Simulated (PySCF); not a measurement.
**Question.** What does the PBE0-D3(BJ)/def2-SVP structure of TaCp2Me2, `[CH3][Ta+2]12345678([CH3])(<-[cH]9[cH]->1[cH]->2[cH-]->3[cH]->49)<-[cH]1[cH]->5[cH]->6[cH-]->7[cH]->81` [radical] look like in three dimensions? (Doublet state.)

**Answer.** 
```xyz
29
C12H16Ta angstrom
Ta    -0.004   -0.007   -0.006
C     -1.783   -0.134    1.558
C     -1.115    1.096    1.822
C      0.176    0.782    2.315
C      0.315   -0.622    2.339
C     -0.896   -1.202    1.870
H     -2.805   -0.240    1.200
H     -1.526    2.096    1.692
H      0.938    1.504    2.599
H      1.202   -1.169    2.647
H     -1.109   -2.266    1.789
C      0.209    0.049   -2.400
C     -0.584    1.175   -2.041
C     -1.797    0.686   -1.504
C     -1.761   -0.733   -1.540
C     -0.525   -1.130   -2.099
H      1.210    0.085   -2.824
H     -0.302    2.220   -2.149
H     -2.613    1.294   -1.115
H     -2.542   -1.403   -1.184
H     -0.189   -2.153   -2.255
C      1.676    1.479   -0.053
H      2.184    1.448   -1.030
H      2.446    1.250    0.702
H      1.348    2.521    0.113
C      1.694   -1.472   -0.086
H      2.163   -1.469   -1.083
H      1.380   -2.511    0.125
H      2.492   -1.217    0.629
```

Orientation and origin are arbitrary. Atoms count from 1 in this order. The C–Ta distances run from 2.243 Å (Ta1–C22) to 2.457 Å (Ta1–C4), a spread of 0.214 Å. Of the pairs four or more bonds apart, H10···H29 is among the closest relative to their van der Waals radii: 2.40 Å, 100 % of the sum of Bondi's values. Ta1 (tantalum bonded to 12 C) has angles from 33.5° to 167.6°.

Bonds between heavy atoms (Å): Ta1–C2 2.372, Ta1–C3 2.407, Ta1–C4 2.457, Ta1–C5 2.445, Ta1–C6 2.396, Ta1–C12 2.405, Ta1–C13 2.424, Ta1–C14 2.438, Ta1–C15 2.443, Ta1–C16 2.432, Ta1–C22 2.243, Ta1–C26 2.243, C2–C3 1.424, C2–C6 1.423, C3–C4 1.417, C4–C5 1.412, C5–C6 1.422, C12–C13 1.422, C12–C16 1.421, C13–C14 1.414, C14–C15 1.421, C15–C16 1.413.

The calculation used PySCF 2.14.0, PBE0-D3(BJ)/def2-SVP geometry optimisation, gas phase, def2 core potentials past Kr.

Point group: near Cs, missed by 0.33 Å at most; the miss may be what the optimiser left on a soft mode. Stationary, but not proved a minimum. ⟨S²⟩ = 0.755 (exact for a doublet: 0.75). Torsions: Ta1–C2–C3–Ta1 0°, Ta1–C2–C6–Ta1 0°, Ta1–C3–C4–Ta1 0°, Ta1–C4–C5–Ta1 0°, Ta1–C5–C6–Ta1 0°.

The run took 63 min wall on Arm Neoverse N1, one thread, shared host with 64 logical CPUs at a one-minute load of 60, and the process peaked at 2.1 GiB of memory. That covers the optimisation of the geometry.
